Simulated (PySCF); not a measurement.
Isomers of C2H7ClSi, mass 94.001 u with the commonest isotopes. Computed with PySCF, PBE0-D3(BJ)/def2-SVP geometry optimisation, gas phase. One conformer each, none proved a minimum here; rigid rotors.

Question: Order these by rotational constant B, largest first.
A. `[SiH3:1][CH2:2][CH2:3][Cl:4]` with Si1–C2–C3–Cl4 180°
B. chlorodimethylsilane, `C[SiH](C)Cl`
C. `[CH3:1][CH2:2][SiH2:3][Cl:4]` with C1–C2–Si3–Cl4 -179°

Answer: B (3225 MHz), C (1860 MHz), A (1432 MHz).

Question: Order these by dipole moment, largest first.
A. chlorodimethylsilane, `C[SiH](C)Cl`
B. `[CH3:1][CH2:2][SiH2:3][Cl:4]` with C1–C2–Si3–Cl4 -179° (ethylchlorosilane)
C. `[SiH3:1][CH2:2][CH2:3][Cl:4]` with Si1–C2–C3–Cl4 180°

Answer: A (2.14 D), B (2.01 D), C (1.42 D).

Question: Order these by radius of gyration √(Σ m r²/M), largest first.
A. `[CH3:1][CH2:2][SiH2:3][Cl:4]` with C1–C2–Si3–Cl4 -179° (ethylchlorosilane)
B. chlorodimethylsilane (`C[SiH](C)Cl`)
C. `[SiH3:1][CH2:2][CH2:3][Cl:4]` with Si1–C2–C3–Cl4 180°

Answer: C (1.982 Å), A (1.789 Å), B (1.587 Å).

```json
{"SMILES": "CC[SiH2]Cl", "point group": "Cs", "Ia (u·Å²)": "35.27", "Ib (u·Å²)": "271.78", "Ic (u·Å²)": "294.79", "κ": "-0.98", "μa (D)": "2.01", "μb (D)": "0.02", "μc (D)": "0.01"}
{"SMILES": "[SiH3]CCCl", "point group": "Cs", "Ia (u·Å²)": "22.48", "Ib (u·Å²)": "352.89", "Ic (u·Å²)": "363.10", "κ": "-1.00", "μa (D)": "1.39", "μb (D)": "0.25", "μc (D)": "0.00"}
{"SMILES": "C[SiH](C)Cl", "point group": "–", "Ia (u·Å²)": "94.49", "Ib (u·Å²)": "156.70", "Ic (u·Å²)": "222.12", "κ": "-0.38", "μa (D)": "2.13", "μb (D)": "0.01", "μc (D)": "0.21"}
```

Run times: 3 timed runs behind this (PBE0-D3(BJ)/def2-SVP geometry optimisation; inputs of 11 atoms) took 12 to 14 s of wall time each, on one thread of Intel Xeon Platinum 8375C (where recorded). Some hosts were shared with other jobs.
